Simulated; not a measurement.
# CH4BrFSi: structure from calculated spectroscopic constants

These gas-phase data were calculated for one isomer of CH4BrFSi at B3LYP-D3(BJ)/def2-SVP (harmonic, unscaled wavenumbers; equilibrium rotational constants with average atomic masses):

```
rotational constants            : 17.21, 1.172, 1.12 GHz
all wavenumbers above 1500 cm⁻¹ : 3167, 3093, 2278, 2268
dipole moment                   : 0.53 D (PBE0/def2-TZVPD)
```

Candidates:

(1) `F[SiH2]CBr`, a singlet
(2) `C[Si@H](F)Br`, a singlet

Problem. Which candidate do the data belong to?

Solution. Candidate (1). 2 modes lie between 2000 and 2380 cm⁻¹, one for each Si–H bond, while (2) has 1.

The same quantities for all candidates:

|  | rotational constants (GHz) | wavenumbers above 1500 cm⁻¹ | dipole (D) | E above the lowest, B3LYP-D3(BJ)/def2-SVP (kcal/mol) |
| --- | --- | --- | --- | --- |
| (1) | 17.21, 1.172, 1.12 | 3167, 3093, 2278, 2268 | 0.53 | 38.9 |
| (2) | 5.978, 1.961, 1.599 | 3139, 3130, 3035, 2275 | 2.23 | 0.0 |

Harmonic stretches to hydrogen usually lie a few per cent above observed fundamentals. Each candidate is one conformer. Programs: an electronic-structure code.

Time and hardware: 6 timed runs behind this (inputs of 8 atoms) took 27 s to 4.7 min of wall time each (median 47 s), on one thread of Intel Xeon at 2.5 GHz (Skylake/Cascade Lake). The hosts were shared with other jobs. The program was a development build.
